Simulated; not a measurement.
Two structures, one formula

Two relaxed structures of CH3F2Si (charge +1), closed shell (PBE0-D4/def2-TZVP; forces vanish, vibrations not checked).

A:

```xyz
7
angstrom
C -0.3222 0.7673 -0.2029
Si 0.3687 -0.8339 0.2376
F 1.5359 -1.0165 1.2166
F -0.1648 -2.1511 -0.3416
H -0.2284 0.9018 -1.2875
H 0.2009 1.5633 0.3311
H -1.3901 0.7690 0.0466
```

B:

```xyz
7
angstrom
C -0.5281 0.6195 -0.2708
Si 0.5163 -0.7125 -0.1620
F 1.6296 -1.2682 0.7717
F -0.4770 -2.2861 -0.1834
H -0.0555 1.6006 -0.3069
H -0.2777 -3.0385 0.3576
H -1.4271 0.4969 -0.8726
```

Computed with an electronic-structure code (basis: def2-TZVPP); correlated methods freeze the cores. B3LYP uses VWN-RPA correlation.

(1) Which structure is lower at CCSD(T), and by how much? (To be estimated.)

The T1 diagnostic stays at or below 0.016. The restricted Hartree–Fock reference is unstable towards an unrestricted one at one or more of these structures.

Answers

(1) Computed: A, by 351.8 kJ/mol (electronic energy, against the other). By their contacts, A is CH₃F₂Si ([CH3][Si]([F])[F]), total charge +1 and B is CH₃F₂Si ([CH2][Si]([F])[FH]), total charge +1.

All methods give the same order:

```tsv
method	E(B) − E(A) (kJ/mol)
PBE-D4	343.9
r2SCAN-D4	363.6
PBE0-D4	364.2
B3LYP-D4	358.2
wB97M-V	366.6
HF	405.2
MP2	371.8
CCSD	362.1
CCSD(T)	351.8
```

Labels in which every atom is bracketed show which atoms are joined, not bond orders.

For scale, one of the runs: CCSD(T)/def2-TZVPP, 177 basis functions, launched by `dft run in.yaml --threads 2 --pin off --events-out ev --progress --plain --max-ram 4352MiB`. Hardware: 2 CPU threads of an Intel Xeon Platinum 8259CL, shared host. Wall time 43 s; peak host memory 1.7 GiB.
